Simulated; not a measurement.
Reaction (formal exchange of groups at a B–C bond): `FB(F)C1CC1` + `CC(Cl)CF` → `CC(Cl)B(F)F` + `FCC1CC1`

Program: an electronic-structure code. Geometries: PBE0-D4/def2-TZVP. ΔE: electronic, gas phase. CCSD(T)/CBS is the MP2 limit (def2-TZVPP, def2-QZVPP) plus CCSD(T) − MP2 in def2-TZVPP, frozen cores. Functionals use def2-TZVPP. HSE06 is defined as in plane-wave codes. One conformer a species, not always the lowest.

| level | ΔE (kJ/mol) |
| --- | --- |
| BLYP-D4 | 25.9 |
| r2SCANh-D4 | 29.9 |
| HSE06 | 28.0 |
| LC-ωPBE | 28.7 |

Task: What does CCSD(T)/CBS give? (Estimate.)

Result: Computed: +31.1 kJ/mol. The listed levels differ from it by -5.2, -1.2, -3.1, -2.4 kJ/mol.

Largest T1 diagnostic among the species: 0.011.

Leaving LDA and LC-ωPBE aside and taking each functional with its dispersion term where it has one, the values, not all of them listed here, spread over 4.7 kJ/mol, from revPBE-D4 to PBE-QIDH. From BLYP to BHLYP (50 % exact exchange), in def2-TZVPP and without D4, ΔE moves by +4.0 kJ/mol.

CCSD(T)/CBS has its own doubt, a few kJ/mol and more with outer-core shells, so smaller differences from it don't rank the levels.

Wall-clock times of runs on species here (10 to 12 atoms): revPBE-D4/def2-TZVPP single point (4 runs), 1.9 to 3.1 s each; CCSD(T)/def2-TZVPP single point (4 runs), 2.9 to 4.3 min each. They ran on 4 threads of Arm Neoverse N1 or Arm Neoverse V1 (where recorded). Some hosts were shared, and the program was a development build.
